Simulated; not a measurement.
`C[O][Al]([SH])[Br]` → `[SH][AlH][Br]` + `C=O`  (β-hydride elimination)

Program: an electronic-structure code. Geometries: PBE0-D4/def2-TZVP. ΔE: electronic, gas phase. CCSD(T)/CBS is the MP2 limit (def2-TZVPP, def2-QZVPP) plus CCSD(T) − MP2 in def2-TZVPP, frozen cores. This one scheme is used for every species. DFT in def2-TZVPP. B3LYP here is the variant with VWN-RPA as its local correlation; programs differ in this. HSE06 is defined as in plane-wave codes. For Br outer-core shells are correlated without core-valence functions, which leaves a few kJ/mol of doubt a bond. Scalar relativity is left out up to krypton. Each species was taken in one conformer, which may not be the lowest.

`C[O][Al]([SH])[Br]`:

Cartesian coordinates in Å:
```
C 1.360 0.753 0.459
O 0.154 0.437 -0.180
Al -0.946 -0.820 -0.121
S -2.694 -0.771 -1.393
Br -0.631 -2.559 1.266
H 1.260 1.706 0.987
H 1.659 -0.013 1.183
H 2.157 0.855 -0.284
H -2.319 0.411 -1.917
```

`[SH][AlH][Br]`:

Cartesian coordinates in Å:
```
S -0.530 1.618 -0.165
Al -0.198 -0.522 -0.316
Br 1.349 -1.475 1.017
H 0.396 1.767 0.798
H -1.018 -1.388 -1.334
```

`C=O`:

Z-matrix (Å, degrees):
```
C
O 1 1.195
H 1 1.109 2 122.0
H 1 1.109 2 122.0 3 -180.0
```

```tsv
level	ΔE (kJ/mol)	difference from CCSD(T)/CBS
LDA (SPW92)	270.0	30.5
PBE-D4	229.9	-9.6
revPBE-D4	220.0	-19.5
BLYP-D4	218.4	-21.1
r2SCAN-D4	245.4	5.9
PBE0-D4	243.8	4.3
B3LYP-D4	233.1	-6.4
r2SCANh-D4	249.1	9.6
r2SCAN0-D4	254.5	15.0
HSE06-D4	243.5	4.0
BHLYP-D4	248.3	8.8
CAM-B3LYP-D4	244.2	4.7
ωB97X-V	239.5	0.0
ωB97M-V	237.7	-1.8
B2PLYP	230.2	-9.3
PBE-QIDH	249.5	10.0
PBE	222.2	-17.3
revPBE	201.3	-38.2
BLYP	202.8	-36.7
r2SCAN	243.2	3.7
PBE0	237.0	-2.5
B3LYP	221.0	-18.5
r2SCANh	246.7	7.2
r2SCAN0	251.8	12.3
HSE06	237.0	-2.5
BHLYP	238.3	-1.2
RPA@PBE/def2-TZVPP	217.6	-21.9
HF/def2-SVP	216.6	-22.9
MP2/def2-SVP	227.2	-12.3
CCSD/def2-SVP	218.5	-21.0
CCSD(T)/def2-SVP	214.8	-24.7
HF/def2-TZVPP	216.9	-22.6
MP2/def2-TZVPP	245.2	5.7
CCSD/def2-TZVPP	234.8	-4.7
CCSD(T)/def2-TZVPP	233.7	-5.8
HF/def2-QZVPP	217.5	-22.0
MP2/def2-QZVPP	248.8	9.3
SCS-MP2/def2-QZVPP	236.3	-3.2
HF/CBS(def2)	217.6	-21.9
CCSD/CBS(def2)	240.6	1.1
CCSD(T)/CBS	239.5	0
```

Problem. What do rigid-rotor, harmonic-oscillator terms from PBE0-D4/def2-TZVP frequencies (298.15 K, 1 bar) make of the CCSD(T)/CBS value? (Estimate.)

Solution. The calculation gave: ΔZPE = -23.3 kJ/mol, ΔH = +217.9 kJ/mol, ΔS = 143 J/(mol·K), ΔG = +175.1 kJ/mol.

Largest T1 diagnostic among the species: 0.015.

Leaving LDA and LC-ωPBE aside and taking each functional with its dispersion term where it has one, the values spread over 36.1 kJ/mol, from BLYP-D4 to r2SCAN0-D4. LDA lies +47.7 kJ/mol from PBE without D4. In def2-TZVPP, CCSD(T) changes the Hartree–Fock value by +16.8 kJ/mol (the triples alone add −1.1 kJ/mol) and MP2 changes it by +28.4 kJ/mol.

CCSD(T)/CBS has its own doubt, a few kJ/mol and more with outer-core shells, so smaller differences from it don't rank the levels.

Wall times of runs on species here (4 to 9 atoms): BLYP-D4/def2-TZVPP single point (3 runs), 0.35 to 1.9 s each on 2 to 4 threads; PBE0-D4/def2-TZVPP single point (3 runs), 0.35 to 3.2 s each on 2 to 4 threads; B3LYP-D4/def2-TZVPP single point (3 runs), 0.5 to 4.9 s each on 2 to 4 threads; r2SCANh-D4/def2-TZVPP single point (3 runs), 0.7 to 5.5 s each on 2 to 4 threads; CCSD(T)/def2-QZVPP single point, 7 s on 2 threads; PBE0-D4/def2-TZVP vibrational analysis (3 runs), 4 s to 2.3 min each on 2 to 4 threads. The processor wasn't recorded. The program was a development build.
